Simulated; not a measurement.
Values are calculated unless marked as measured or tabulated.
Coulomb parameter of the 5f shell of the americium ion Am3+ in the model configuration [Rn] 5f5 6d1, as a second difference U = [E(n + 0.5) + E(n - 0.5) - 2 E(n)] / (0.5)^2 with all orbitals relaxed. "Bare": the charge of the atom changes with n. "Screened": the 6d shell takes up the change at fixed total charge, which measures U(5f,5f) + U(6d,6d) - 2 U(5f,6d). Code: a radial shooting solver on a logarithmic mesh with Libxc functionals. Model: scalar-relativistic Kohn-Sham, BLYP, spin-unpolarised, spherical densities, finite nucleus; Fermi nuclear charge, rms radius 5.9048 fm.

case              configuration  E - E(n) (eV)
start              [Rn] 5f5 6d1          0.000
bare +0.5        [Rn] 5f5.5 6d1        -14.909
bare -0.5        [Rn] 5f4.5 6d1         18.587
screened +0.5  [Rn] 5f5.5 6d0.5         -4.173
screened -0.5  [Rn] 5f4.5 6d1.5          4.847

U(bare) = 14.712 eV, U(screened by 6d) = 2.698 eV, against the Slater integral F0(5f,5f) = 20.598 eV with frozen orbitals.

Cost: 5 timed runs behind this needed 0.15 to 0.17 s of wall time each (median 0.16 s), on one thread (processor not recorded).
